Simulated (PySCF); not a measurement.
C4H7BFN, SMILES C1(CC)=NCB1F.

Geometry: r2SCAN-D4/def2-SVP. The structure was generated by enumeration, and PubChem lists no compound with its InChIKey, so it may never have been made. The values are those of a single conformer.

Two levels are set side by side: TDA-PBE/def2-SVPD (PySCF) and TDA-PBE0/def2-SVPD (PySCF). Vertical, same geometry. The lowest singlet is HOMO→LUMO 95 % with PBE and HOMO→LUMO 92 % with the other functional; states are paired by order. Differences are taken from unrounded values.

| quantity | TDA-PBE0 |
|---|---|
| lowest singlet excitation (eV) | 4.39 |
| lowest triplet excitation (TDA) (eV) | 3.24 |
| first bright state (f over 0.05) (eV) | 6.42 |
| its oscillator strength | 0.07 |

### Question
What does TDA-PBE give, and how far is it from TDA-PBE0? (The exact figures need the calculation; the answer reports its results.)

### Answer

```tsv
quantity	TDA-PBE	TDA-PBE minus TDA-PBE0
lowest singlet excitation (eV)	4.25	-0.14
lowest triplet excitation (TDA) (eV)	3.17	-0.07
first bright state (f over 0.05) (eV)	5.80	-0.62
its oscillator strength	0.07	0.00
```

A lower first singlet is the usual sign of a functional without exact exchange. Differences between two approximate levels are no errors against the true value.

Rough cost on one machine, each run with all the roots and properties that it gave: TDA-PBE0 against TDA-PBE about 3 times.
